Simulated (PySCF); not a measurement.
A PySCF script (with the pyscf-properties extension) for the NMR shieldings of `C=C[Si@H]([AsH2])[SiH2]N(C)C`, C₄H₁₄AsNSi₂, on a GFN2-xTB geometry:

```python
import basis_set_exchange as bse
import numpy as np
from pyscf import gto, dft
from pyscf.prop import nmr

atoms = """
C    -3.580079   -1.430276   -0.227306
C    -2.618041   -1.274423    0.665970
Si   -1.312842    0.090423    0.574521
As   -2.123696    1.681873   -0.956716
Si    0.654687   -0.984180   -0.036667
N     1.974161    0.120088    0.063943
C     3.329983   -0.366457    0.094063
C     1.903485    1.459750   -0.457575
H    -4.308241   -2.226730   -0.187117
H    -3.683802   -0.746522   -1.063138
H    -2.553615   -1.982987    1.482464
H    -1.254618    0.629606    1.955559
H    -3.336411    1.946768   -0.116871
H    -1.424060    2.817394   -0.266823
H     0.540132   -1.649322   -1.359477
H     1.050214   -2.051307    0.891605
H     3.758307   -0.441845   -0.912954
H     3.354043   -1.350399    0.552877
H     3.956382    0.312256    0.679962
H     2.269858    1.515270   -1.491366
H     2.519080    2.129854    0.151132
H     0.874661    1.820552   -0.437717
"""
names = dict.fromkeys(["C", "Si", "As", "N", "H"], "pcSseg-1")
basis = {el: gto.basis.parse(bse.get_basis(n, elements=[el], fmt="nwchem")) for el, n in names.items()}
mol = gto.M(atom=atoms, basis=basis, charge=0, verbose=0)
mf = dft.RKS(mol, xc="PBE0")
mf.grids.level = 2
mf.grids.alignment = dft.numint.BLKSIZE   # the property module wants whole blocks of grid points
mf.conv_tol = 1e-9
mf.kernel()

calc = nmr.RKS(mf)   # GIAO
C = mf.mo_coeff
Co = C[:, mf.mo_occ > 0]
resp = mf.gen_response(singlet=True, hermi=2)
def vind(x):   # induced exchange potential for any number of trial vectors
    d = np.einsum("pi,xij,qj->xpq", C, 2 * x.reshape(-1, C.shape[1], Co.shape[1]), Co, optimize=True)
    return np.einsum("xpq,pi,qj->xij", resp(d - d.transpose(0, 2, 1)), C, Co, optimize=True).ravel()
mo1, _ = nmr.rhf.solve_mo1(calc, with_cphf=vind)
sigma = calc.kernel(mo1)
for i, s in enumerate(sigma):   # ppm
    w = np.linalg.eigvalsh((s + s.T) / 2)
    print("%2d %-2s iso %8.1f  s11 %8.1f  s22 %8.1f  s33 %8.1f" % (i, mol.atom_pure_symbol(i), w.mean(), *w))
```

Q: Give the expected output.

A: 
```
 0 C  iso     43.9  s11    -80.1  s22     48.7  s33    163.0
 1 C  iso     45.6  s11    -70.2  s22     30.3  s33    176.6
 2 Si iso    403.1  s11    363.8  s22    412.3  s33    433.2
 3 As iso   1976.5  s11   1790.8  s22   1967.2  s33   2171.4
 4 Si iso    382.5  s11    312.9  s22    357.6  s33    477.1
 5 N  iso    256.4  s11    224.1  s22    259.4  s33    285.7
 6 C  iso    142.4  s11    119.6  s22    121.0  s33    186.5
 7 C  iso    143.1  s11    123.0  s22    124.5  s33    181.9
 8 H  iso     25.4  s11     22.6  s22     24.4  s33     29.0
 9 H  iso     25.7  s11     21.6  s22     23.8  s33     31.7
10 H  iso     25.1  s11     23.4  s22     24.0  s33     27.7
11 H  iso     26.6  s11     23.3  s22     24.2  s33     32.2
12 H  iso     29.6  s11     21.8  s22     24.3  s33     42.8
13 H  iso     29.7  s11     21.9  s22     25.3  s33     41.8
14 H  iso     26.7  s11     23.0  s22     25.7  s33     31.4
15 H  iso     26.8  s11     22.9  s22     26.3  s33     31.2
16 H  iso     29.2  s11     24.8  s22     26.8  s33     36.1
17 H  iso     28.9  s11     24.0  s22     27.3  s33     35.4
18 H  iso     29.2  s11     24.7  s22     26.4  s33     36.4
19 H  iso     29.3  s11     26.1  s22     26.6  s33     35.3
20 H  iso     29.2  s11     25.5  s22     26.5  s33     35.6
21 H  iso     29.2  s11     21.7  s22     29.2  s33     36.6
```

These numbers come from an equivalent density-fitted implementation of the same equations, which agrees with the script to about 0.01 ppm for H and up to a few tenths of a ppm for heavy atoms, so last digits may differ.

Relativistic effects, spin–orbit coupling among them, are left out; they matter for As and for the light atoms bonded to it.

Size and cost of the density-fitted run: 244 basis functions, 3.9 min wall time (2.7 min CPU) on 1 thread of an Intel Xeon, shared host; peak memory 1.1 GiB.
